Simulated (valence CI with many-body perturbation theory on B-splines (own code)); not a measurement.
E1 transitions of Db92+

Method: configuration interaction combined with many-body perturbation theory (CI+MBPT): three valence electrons over a frozen Dirac-Fock core [Ne], a basis of 11 s, 11 p, 10 d, 8 f, 5 g, 2 h functions for each j, with the one-electron correlation potential Σ1 (screened to all orders), the two-electron term Σ2, the three-electron term Σ3, Breit, model QED; selected single and double excitations, second order for the rest, scaled by the run's own slope (own B-spline code, finite nucleus).

The last digits are not significant, and no measured levels were compared; by estimate large intervals hold to a few tenths of a per cent, small ones and those within an open d or f shell to about a per cent.

Lines 101 to 150 of 555 in falling wavelength, among levels below 9111.1 eV, chosen from the strongest by gf and those to the six lowest levels. Wavelengths and rates use the calculated energies. Electric multipoles are in the length gauge with retardation, E1 and E2 with the static RPA response of the core. Weak lines are less certain than strong ones. Lines between different terms over intervals too small for the method are left out, as are lines whose strength nearly cancels. Where a level lies close to another of its J and parity, the split of strength between their lines is uncertain. The highest levels of a list are the least certain.

Levels are named by their leading jj configuration (3d3/2^4 stands for four electrons in 3d with j = 3/2), which in mixed levels can hold well under half, so a name can repeat and another be missing. Letters in brackets count levels of one name in rising energy.

```tsv
λ vac (Å)	Upper	Lower	A (s⁻¹)	S (a.u.)
16.40	(3p3/2 3d5/2^2) J=1/2	(3p3/2^2 3d5/2) J=1/2	3.68e+12	1.60e-02
16.40	(3p3/2 3d3/2 3d5/2) J=1/2 [b]	(3p3/2^2 3d3/2) J=3/2 [b]	2.18e+12	9.49e-03
16.39	(3d3/2^2 3d5/2) J=3/2	(3p3/2 3d3/2^2) J=3/2 [a]	1.06e+12	9.23e-03
16.38	(3p3/2 3d5/2^2) J=3/2 [b]	(3p3/2^2 3d5/2) J=5/2 [b]	1.62e+12	1.41e-02
16.37	(3s 3d5/2^2) J=1/2	(3s 3p3/2 3d5/2) J=3/2 [b]	2.49e+12	1.08e-02
16.37	(3p1/2 3d3/2 3d5/2) J=3/2 [a]	(3p1/2 3p3/2 3d3/2) J=3/2 [a]	1.08e+12	9.38e-03
16.37	(3p1/2 3d3/2 3d5/2) J=1/2	(3p1/2 3p3/2 3d3/2) J=1/2 [a]	1.63e+12	7.03e-03
16.36	(3s 3p3/2 3d5/2) J=5/2 [b]	(3s 3p3/2^2) J=3/2	3.18e+12	4.12e-02
16.36	(3s 3p1/2 3d5/2) J=5/2 [b]	(3s 3p1/2 3p3/2) J=3/2 [b]	1.09e+12	1.41e-02
16.36	(3p1/2 3d3/2 3d5/2) J=7/2 [a]	(3p1/2 3p3/2 3d3/2) J=5/2 [a]	1.19e+12	2.06e-02
16.36	(3s 3d3/2 3d5/2) J=3/2 [b]	(3s 3p3/2 3d3/2) J=3/2 [b]	8.62e+11	7.45e-03
16.36	(3s 3d3/2 3d5/2) J=3/2 [a]	(3p1/2 3p3/2^2) J=1/2	8.79e+11	7.59e-03
16.36	(3s 3d3/2 3d5/2) J=5/2 [a]	(3s 3p3/2 3d3/2) J=3/2 [a]	1.67e+12	2.16e-02
16.33	(3p3/2^2 3d5/2) J=5/2 [b]	(3p3/2^3) J=3/2	3.75e+12	4.84e-02
16.33	(3p3/2 3d3/2 3d5/2) J=9/2 [b]	(3p3/2^2 3d3/2) J=7/2	3.24e+12	6.97e-02
16.32	(3p3/2 3d3/2 3d5/2) J=3/2 [b]	(3p3/2^2 3d3/2) J=1/2	1.83e+12	1.57e-02
16.31	(3d3/2 3d5/2^2) J=3/2 [a]	(3p3/2 3d3/2 3d5/2) J=3/2 [a]	1.53e+12	1.31e-02
16.31	(3s 3d5/2^2) J=5/2	(3s 3p3/2 3d5/2) J=3/2 [a]	5.68e+11	7.30e-03
16.29	(3p1/2 3p3/2 3d5/2) J=5/2 [a]	(3s 3p3/2 3d3/2) J=5/2 [a]	9.69e+11	1.24e-02
16.28	(3d3/2 3d5/2^2) J=7/2 [a]	(3p3/2 3d3/2 3d5/2) J=7/2 [a]	1.10e+12	1.87e-02
16.28	(3s^2 3d5/2) J=5/2	(3s^2 3p3/2) J=3/2	2.04e+12	2.61e-02
16.27	(3s 3p1/2 3d5/2) J=3/2	(3s 3p1/2 3p3/2) J=3/2 [b]	3.42e+11	2.91e-03
16.26	(3p1/2 3d3/2 3d5/2) J=5/2 [a]	(3p1/2 3p3/2 3d3/2) J=5/2 [a]	6.78e+11	8.63e-03
16.26	(3d3/2 3d5/2^2) J=3/2 [b]	(3p3/2 3d3/2 3d5/2) J=5/2 [d]	2.22e+12	1.89e-02
16.26	(3p3/2 3d5/2^2) J=3/2 [b]	(3p3/2^2 3d5/2) J=3/2	3.60e+12	3.05e-02
16.26	(3d3/2 3d5/2^2) J=11/2	(3p3/2 3d3/2 3d5/2) J=11/2	8.86e+11	2.25e-02
16.25	(3s 3p1/2 3d5/2) J=7/2	(3s 3p1/2 3p3/2) J=5/2	1.69e+12	2.87e-02
16.23	(3s 3p3/2 3d5/2) J=7/2 [a]	(3s 3p3/2^2) J=5/2	2.34e+12	3.94e-02
16.20	(3p1/2^2 3d5/2) J=5/2	(3p1/2^2 3p3/2) J=3/2	1.15e+12	1.44e-02
16.19	(3p1/2 3p3/2 3d5/2) J=5/2 [b]	(3p1/2 3p3/2^2) J=3/2	2.32e+12	2.91e-02
16.18	(3p3/2 3d3/2 3d5/2) J=5/2 [c]	(3p3/2^2 3d3/2) J=3/2 [a]	1.28e+12	1.61e-02
16.18	(3s 3p3/2 3d5/2) J=3/2 [b]	(3s 3p3/2^2) J=1/2	1.60e+12	1.33e-02
16.16	(3s 3p1/2 3d5/2) J=5/2 [a]	(3s 3p1/2 3p3/2) J=3/2 [a]	1.89e+12	2.36e-02
16.15	(3p1/2 3d3/2 3d5/2) J=5/2 [b]	(3s 3d3/2^2) J=3/2	6.45e+11	8.05e-03
16.12	(3p1/2 3d3/2 3d5/2) J=7/2 [b]	(3p1/2 3p3/2 3d3/2) J=5/2 [b]	1.36e+12	2.26e-02
16.10	(3d3/2 3d5/2^2) J=7/2 [b]	(3p3/2 3d3/2 3d5/2) J=7/2 [b]	1.59e+12	2.62e-02
16.07	(3s 3d3/2 3d5/2) J=7/2 [a]	(3s 3p3/2 3d3/2) J=5/2 [a]	2.05e+12	3.36e-02
16.06	(3p1/2 3d3/2 3d5/2) J=3/2 [b]	(3p1/2 3p3/2 3d3/2) J=1/2 [b]	1.03e+12	8.43e-03
16.04	(3p1/2 3d5/2^2) J=1/2	(3p1/2 3p3/2 3d5/2) J=3/2 [b]	1.81e+12	7.37e-03
16.04	(3p3/2 3d3/2 3d5/2) J=3/2 [b]	(3p3/2^2 3d3/2) J=3/2 [a]	1.10e+12	8.98e-03
16.03	(3p1/2 3d5/2^2) J=7/2	(3p1/2 3p3/2 3d5/2) J=7/2	7.80e+11	1.27e-02
15.99	(3p1/2 3d5/2^2) J=3/2	(3p1/2 3p3/2 3d5/2) J=3/2 [a]	1.88e+12	1.52e-02
15.96	(3d3/2 3d5/2^2) J=9/2	(3p3/2 3d3/2 3d5/2) J=9/2 [a]	9.19e+11	1.84e-02
15.95	(3p1/2 3d5/2^2) J=9/2	(3p1/2 3p3/2 3d5/2) J=9/2	7.76e+11	1.55e-02
15.94	(3p1/2 3d5/2^2) J=5/2	(3p1/2 3p3/2 3d5/2) J=5/2 [a]	1.84e+12	2.20e-02
15.91	(3s 3p1/2 3d5/2) J=5/2 [b]	(3s 3p1/2 3p3/2) J=5/2	3.64e+11	4.34e-03
15.89	(3s 3d5/2^2) J=5/2	(3s 3p3/2 3d5/2) J=5/2 [a]	2.48e+12	2.94e-02
15.86	(3d3/2 3d5/2^2) J=5/2 [b]	(3p3/2 3d3/2 3d5/2) J=5/2 [b]	6.46e+11	7.64e-03
15.85	(3s 3d5/2^2) J=3/2	(3s 3p3/2 3d5/2) J=3/2 [a]	1.44e+12	1.13e-02
15.83	(3s 3p1/2 3d5/2) J=3/2	(3s 3p1/2 3p3/2) J=5/2	4.50e+10	3.52e-04
```

The run behind this needed 81 s of wall time on one thread of Intel Xeon Platinum 8559C (Emerald Rapids). The host was shared with other jobs.
